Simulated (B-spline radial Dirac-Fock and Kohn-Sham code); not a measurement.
# Total and shell-resolved photoionisation of Pa⁵⁺

System: the Pa⁵⁺ ion in the configuration [Xe] 4f14 5d10 6s2 6p6.

These are calculated numbers from an atomic code on a B-spline grid; the model is a relativistic central-field model (Hartree-Slater potential of the initial state, Latter tail, multipole expansion of the photon field, Dirac-Fock thresholds).

Computed thresholds (eV): K 112657.3, L1 21178.8, L2 20377.6, L3 16795.1, M1 5437.6, M2 5076.4, M3 4246.1, M4 3675.6, M5 3508.5, N1 1456.9, N2 1294.2, N3 1077.1, N4 816.6, N5 776.5, N6 432.4, N7 422.5, O1 376.7, O2 311.8, O3 261.4, O4 162.3, O5 154.7, P1 105.2, P2 82.85, P3 72.53.

| photon energy (eV) | total (b) | K (%) | L (%) | M (%) | N (%) | O (%) | P (%) |
| --- | --- | --- | --- | --- | --- | --- | --- |
| 73.9 | 635100 | – | – | – | – | – | 100.0 |
| 92.9 | 728300 | – | – | – | – | – | 100.0 |
| 133 | 369300 | – | – | – | – | – | 100.0 |
| 161 | 1.026e+06 | – | – | – | – | 74.8 | 25.2 |
| 510 | 4.427e+06 | – | – | – | 89.2 | 9.7 | 1.1 |
| 533 | 4.522e+06 | – | – | – | 89.8 | 9.2 | 1.0 |
| 684 | 3.760e+06 | – | – | – | 90.2 | 9.0 | 0.9 |
| 1120 | 2.168e+06 | – | – | – | 90.5 | 8.8 | 0.8 |
| 1920 | 769200 | – | – | – | 88.2 | 10.8 | 0.9 |
| 2330 | 506900 | – | – | – | 87.2 | 11.7 | 1.0 |
| 2650 | 381200 | – | – | – | 86.5 | 12.3 | 1.1 |
| 2850 | 323900 | – | – | – | 86.2 | 12.7 | 1.2 |
| 3280 | 235800 | – | – | – | 85.5 | 13.3 | 1.3 |
| 3740 | 592400 | – | – | 70.5 | 25.0 | 4.1 | 0.4 |
| 8660 | 95180 | – | – | 75.8 | 19.7 | 4.0 | 0.5 |
| 9370 | 78030 | – | – | 75.8 | 19.7 | 4.0 | 0.5 |
| 12400 | 38200 | – | – | 75.6 | 19.6 | 4.2 | 0.6 |
| 29600 | 15480 | – | 74.6 | 19.0 | 5.0 | 1.2 | 0.2 |
| 33700 | 11050 | – | 74.8 | 18.8 | 5.0 | 1.2 | 0.2 |
| 70000 | 1583 | – | 75.3 | 18.4 | 4.9 | 1.2 | 0.2 |

Run: 6.5 s of CPU time on 1 thread of AMD EPYC 7R43 64-Core Processor (shared host), peak memory 0.45 GiB.
